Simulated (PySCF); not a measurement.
C₆H₈P₂.
Geometry (GFN2-xTB, Å), atoms numbered from 1 in this order:
```
atom  x, y, z in Å
C1    -2.149   -0.759    0.495
C2    -1.371   -0.387   -0.768
C3     0.066   -0.088   -0.426
C4     0.392    1.193   -0.018
C5     1.627    1.666    0.380
P6     3.123    0.799    0.497
C7     2.668   -0.790   -0.006
P8     1.158   -1.448   -0.524
H9    -1.705   -1.637    0.960
H10   -3.187   -0.978    0.253
H11   -2.124    0.058    1.214
H12   -1.834    0.486   -1.236
H13   -1.419   -1.221   -1.473
H14   -0.422    1.913   -0.016
H15    1.686    2.712    0.660
H16    3.483   -1.510   -0.004
```

The closed-shell SCF was solved with PySCF and density fitting under several settings on one GFN2-xTB geometry (grid level 2 and gas phase unless stated).

```csv
settings,basis functions,SCF cycles,E (Eh),HOMO (eV),LUMO (eV),dipole (D)
PBE0/pcSseg-1,190,14,-915.5378,-7.07,-1.96,1.96
PBE0/def2-SVPD,232,14,-915.2304,-7.03,-1.95,1.93
"PBE0/pcSseg-1, energy threshold 1e-11 Eh",190,13,-915.5378,-7.07,-1.96,1.96
"LDA/def2-SVPD, IEF-PCM benzene",232,16,-911.1115,-6.25,-2.84,2.28
"PBE0/pcSseg-1, energy threshold 1e-08 Eh",190,9,-915.5378,-7.07,-1.96,1.96
"PBE0/def2-SVPD, grid level 3",232,14,-915.2304,-7.03,-1.95,1.93
```

Problem. Estimate the rows for these settings: (1) PBE0/MINI, grid level 3; (2) B97-D/6-311G**, fitting basis def2-universal-jkfit.

Solution. 
```json
{"settings": "PBE0/MINI, grid level 3", "basis functions": "56", "SCF cycles": "13", "E (Eh)": "-910.1770", "HOMO (eV)": "-8.55", "LUMO (eV)": "-3.29", "dipole (D)": "1.03"}
{"settings": "B97-D/6-311G**, fitting basis def2-universal-jkfit", "basis functions": "208", "SCF cycles": "13", "E (Eh)": "-916.0167", "HOMO (eV)": "-6.07", "LUMO (eV)": "-2.55", "dipole (D)": "2.03"}
```

Problem. Over all rows, what range does the HOMO–LUMO gap span?

Solution. From 3.41 eV (LDA/def2-SVPD, IEF-PCM benzene) to 5.26 eV (PBE0/MINI, grid level 3). The functional of the narrowest has no exact exchange, that of the widest 25 % exact exchange.

Problem. Compare two rows with the functional PBE0: PBE0/MINI, grid level 3 and PBE0/pcSseg-1, energy threshold 1e-11 Eh. Which energy is lower, and by how much?

Solution. PBE0/pcSseg-1, energy threshold 1e-11 Eh (190 functions) lies 5.3608 Eh or 3364 kcal/mol below PBE0/MINI, grid level 3 (56 functions).

B97-D ran without the empirical dispersion term, which would shift the total energy alone. Cycle counts include a coarse-grid stage where the run had one. All basis functions are spherical, in the Pople sets too. One conformer (not necessarily the lowest) at the GFN2-xTB geometry, without vibrations or thermal averaging.

Wall time of the runs with 16 atoms in the input: PBE0/MINI NMR shielding, 6.2 s; LDA/def2-SVPD NMR shielding, 20 s; PBE0/pcSseg-1 NMR shielding (3 runs), 20 to 50 s each; TDDFT B97-D/6-311G**, 49 s; TDDFT PBE0/def2-SVPD (2 runs), 50 to 72 s each. They ran on one thread of various Arm Neoverse and Intel Xeon processors (where recorded). This isn't a like-for-like benchmark. Some hosts were shared with other jobs, which can slow a run.
